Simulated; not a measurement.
Values are calculated unless marked as measured or tabulated.
How relativity changes the ionisation of neutral hassium ([Rn] 5f14 6d6 7s2) to Hs+ ([Rn] 5f14 6d5 7s2). Spin-unpolarised spherical Kohn-Sham, PBEsol, point nucleus unless stated (finite: rms radius 5.9666 fm), a radial shooting solver on a logarithmic mesh with Libxc functionals. A level marked "c x" has the speed of light scaled by that factor and shares open shells by 2j + 1; other Dirac levels either fill j = l - 1/2 first or share by 2j + 1.

level                               E(Hs) (hartree)  E(Hs+) (hartree)  IE (eV)   HOMO  <r> HOMO (bohr)
non-rel.                                -37552.8865       -37552.4119   12.914     7s            3.624
scalar-rel.                             -42615.3254       -42614.9752    9.532     6d            2.089
scalar-rel., finite nucleus             -42515.6446       -42515.2928    9.575     6d            2.087
Dirac, 2j+1 shares                      -42955.0080       -42954.6553    9.600  6d5/2            2.179
Dirac, low j first                      -42955.1197       -42954.8108    8.404  6d5/2            2.208
Dirac, 2j+1 shares, finite nucleus      -42851.5054       -42851.1510    9.643  6d5/2            2.176
Dirac, c x 2                            -38537.8767       -38537.4306   12.140  7s1/2            3.442
Dirac, c x 5                            -37700.7771       -37700.3070   12.792  7s1/2            3.596

NIST Atomic Spectra Database: 7.6 eV (semi-empirical). The relativistic part of the total energy of Hs is -5299 hartree (Dirac, 2j+1 shares, finite nucleus), 14 % of the non-relativistic value. Spin polarisation and multiplet splitting of open shells are left out at every level.

Beside tabulated values, note that relativity, absent from the non-relativistic runs, is large for the heavy elements, and spin-unpolarised runs miss the spin-polarisation part of the exchange energy of open shells, and scalar-relativistic runs lack spin-orbit coupling.

Run times: 16 timed runs behind this took 0.22 to 0.35 s of wall time each (median 0.26 s), on one thread (processor not recorded).
